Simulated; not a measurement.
Someone proposes this structure and relaxes it. Ga(Et)2, ligands placed rigidly round Ga1: bent 120.

```xyz
15

Ga     0.0438     0.0212    -1.0719
C      1.9559     0.0212     0.0321
C      2.4888    -1.4059     0.0756
H      1.8013     0.4023     1.0472
H      2.6741     0.6831    -0.4649
H      2.6742    -1.7795    -0.9323
H      1.7677    -2.0726     0.5537
H      3.4259    -1.4650     0.6344
C     -1.8751     0.0212     0.0360
C     -2.5595     1.3736    -0.1296
H     -1.6883    -0.1845     1.0960
H     -2.5117    -0.7816    -0.3525
H     -2.7810     1.5651    -1.1823
H     -1.9160     2.1797     0.2322
H     -3.4999     1.4217     0.4264
```
Charge 0, spin multiplicity 2.

Task: Does this structure survive relaxation with PBE0/def2-TZVP, unrestricted, and what comes out?

Result: After 40 energy evaluations the energy has fallen by 9.00 kcal/mol and the intended bonds are there, in a shape that is bent, 119°. The end point (C1): minimum.

Final distances Ga1–C2 2.014 Å, Ga1–C9 2.012 Å; angles at Ga1 119°.

Another start of this set ends 0.29 kcal/mol lower at this level (bent, 118°; that end against this one: another conformation, C–C–Ga–C torsions 179/180° against 13/179°; C2v). At the end point <S²> = 0.75. Bonds are judged by distance (1.2 times the sum of covalent radii, 1.32 for bridging hydrogen, 1.5 where pieces are held stiffly; atoms across a flat four-ring of two O, N, S or halogen bridges, and doubly bridged s-block atoms, are not joined).
